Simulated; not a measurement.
Results of a calculation; reference values are marked as such.
The bromine ion Br17+, 18 electrons, occupied as [Ar] (the NIST ground configuration). Level of theory: Dirac Kohn-Sham, PBE, spin-unpolarised, spherical densities, point nucleus (a radial shooting solver on a logarithmic mesh with Libxc functionals).

Spin-orbit splittings of the eigenvalues, e(l+1/2) - e(l-1/2), with zeta = 2 splitting/(2l+1) and mean radii in bohr:

shell,occ.,splitting (eV),zeta (eV),<r> j=l-1/2,<r> j=l+1/2
2p,6,47.84,31.89,0.1617,0.1655
3p,6,9.614,6.409,0.4791,0.4856

The calculation behind this took 0.06 s of wall time on one thread (processor not recorded).
